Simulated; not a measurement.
Relaxations of different proposals for one formula. [OH3]+. Multiplicity 1 throughout.

Calculation: frozen-core CCSD(T)/def2-TZVP, restricted.

```csv
,start,first stationary point,final structure,point group,ΔE (kcal/mol)
A,T-shaped,minimum,"same bonds, pyramidal, angles summing to 337°",C3v,0.0
B,"pyramidal, angles summing to 284°",minimum,"same bonds, pyramidal, angles summing to 337°",C3v,0.0
C,trigonal planar,first-order saddle (D3h; trigonal planar; against the end: another conformation or arrangement),"same bonds, pyramidal, angles summing to 337°",C3v,0.0
```

A symmetric start tends to keep its symmetry and may stop on a saddle point; such points were followed down their imaginary modes. ΔE is the electronic energy of the final structure above the lowest one found. Bonds are judged by distance (1.2 times the sum of covalent radii, 1.32 for bridging hydrogen, 1.5 where pieces are held stiffly; atoms across a flat four-ring of two O, N, S or halogen bridges, and doubly bridged s-block atoms, are not joined). These are local relaxations, not a global search.
A: The run left the plane of its flat start without a push: numerical noise or an electronic solution of lower symmetry broke it.
